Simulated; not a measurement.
`C#CC[CH2][GeH3]` + `CCBCC` → `CC[BH][GeH3]` + `C#CCCCC`  (formal exchange of groups at a Ge–C bond)

Isolated molecules relaxed with PBE0-D4/def2-TZVP; ΔE leaves out vibrations. CCSD(T)/CBS is the MP2 limit (def2-TZVPP, def2-QZVPP) plus CCSD(T) − MP2 in def2-TZVPP, frozen cores. Functionals use def2-TZVPP. B3LYP here is the variant with VWN-RPA as its local correlation; programs differ in this. For Ge outer-core shells are correlated without core-valence functions, which leaves a few kJ/mol of doubt a bond. Scalar relativity is left out up to krypton. Each species was taken in one conformer, which may not be the lowest.

Q: Is it downhill or uphill in electronic energy at CCSD(T)/CBS, and by how much? (Estimate.)

A: The calculation gave: Uphill: ΔE = +23.4 kJ/mol.

Q: What do these levels give: B3LYP-D4, PBE0, MP2/def2-TZVPP, SCS-MP2/def2-QZVPP, HF/CBS(def2), CCSD/CBS(def2)? (Estimate.)

A: The calculation gave: B3LYP-D4 24.2, PBE0 24.1, MP2/def2-TZVPP 28.2, SCS-MP2/def2-QZVPP 27.9, HF/CBS(def2) 29.7, CCSD/CBS(def2) 23.9 kJ/mol.

Largest T1 diagnostic among the species: 0.011.

The D4 term adds −3.8 kJ/mol with B3LYP and −2.2 kJ/mol with PBE0; it sums over pairs of atoms, weighted by their polarisabilities, and B3LYP, whose exchange is more repulsive, gets the larger term.

Wall-clock times of runs on species here: PBE0-D4/def2-TZVP vibrational analysis (2 runs), 1.8 to 6.5 min each. They ran on 2 to 4 threads of AMD EPYC or AMD EPYC 7R13, plus one NVIDIA H100 GPU for one of the runs. Shared hosts and GPUs; development build.
